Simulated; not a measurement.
The seaborgium ion Sg+, configuration [Rn] 5f14 6d3 7s2. Calculated with a radial shooting solver on a logarithmic mesh with Libxc functionals: scalar-relativistic Kohn-Sham, PBE, spin-polarised, spherical densities, finite nucleus; open shells are filled with parallel spins first (spin-orbit coupling, left out, can overturn this in heavy ions); Fermi nuclear charge, rms radius 5.97 fm (estimated from 0.836 A^(1/3) + 0.57 fm); hard spherical wall at 4 bohr.

Unscreened Slater integrals over Kohn-Sham orbitals (cm^-1). They are taken over the spin-up orbitals. Empty in this configuration: 7p.

integral    value
F0(6d,6d)  102110
F2(6d,6d)   56336
F4(6d,6d)   38117
F0(6d,7s)   91521
G2(6d,7s)   36940
F0(6d,5f)  125160
F2(6d,5f)   37352
F4(6d,5f)   18668
G1(6d,5f)   15542
G3(6d,5f)   12819
G5(6d,5f)  9996.8
F0(6d,6p)  115990
F2(6d,6p)   56789
G1(6d,6p)   63004
G3(6d,6p)   39578
F0(6d,7p)   86794
F2(6d,7p)   41762
G1(6d,7p)   22550
G3(6d,7p)   19920
F0(7s,7s)   85496
F0(7s,5f)  105410
G3(7s,5f)  6348.7
F0(7s,6p)   99164
G1(7s,6p)   14353
F0(7s,7p)   81911
G1(7s,7p)   49146
F0(5f,5f)  229570
F2(5f,5f)  115280
F4(5f,5f)   76032
F6(5f,5f)   56155
F0(5f,6p)  167000
F2(5f,6p)   68703
G2(5f,6p)   38007
G4(5f,6p)   29075
F0(5f,7p)  100930
F2(5f,7p)   24146
G2(5f,7p)  7327.2
G4(5f,7p)  6656.4
F0(6p,6p)  143250
F2(6p,6p)   78303
F0(6p,7p)   94062
F2(6p,7p)   33999
G0(6p,7p)  7375.1
G2(6p,7p)   10827
F0(7p,7p)   79388
F2(7p,7p)   45333

Derived for the open shells (J is the average intra-shell exchange parameter used in DFT+U). 6d: Racah B = F2/49 - 5 F4/441 = 717.5 cm^-1, C = 35 F4/441 = 3025 cm^-1, C/B = 4.22, F4/F2 = 0.677, J = (F2 + F4)/14 = 6747 cm^-1.

Timing: the calculation behind this needed 0.36 s of wall time on one thread (processor not recorded).
